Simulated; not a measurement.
Results of a calculation; reference values are marked as such.
All-electron atom: Ba+ in [Xe] 6s1. Code: a radial shooting solver on a logarithmic mesh with Libxc functionals. Model: Dirac Kohn-Sham, PBEsol, spin-unpolarised, spherical densities, point nucleus; speed of light set to 205.554 atomic units (1.5 times the physical value, a model run).

Spin-orbit splittings of the eigenvalues, e(l+1/2) - e(l-1/2), with zeta = 2 splitting/(2l+1) and mean radii in bohr:

| shell | occ. | splitting (eV) | zeta (eV) | <r> j=l-1/2 | <r> j=l+1/2 |
|---|---|---|---|---|---|
| 2p | 6 | 159.7 | 106.4 | 0.09594 | 0.09854 |
| 3p | 6 | 30.71 | 20.47 | 0.2901 | 0.2952 |
| 3d | 10 | 6.985 | 2.794 | 0.2659 | 0.2676 |
| 4p | 6 | 6.414 | 4.276 | 0.7148 | 0.7266 |
| 4d | 10 | 1.168 | 0.4672 | 0.7955 | 0.7999 |
| 5p | 6 | 0.8808 | 0.5872 | 1.896 | 1.932 |

The run behind this needed 0.12 s (wall time) on one thread of Arm Neoverse V2. The host was shared with other jobs.
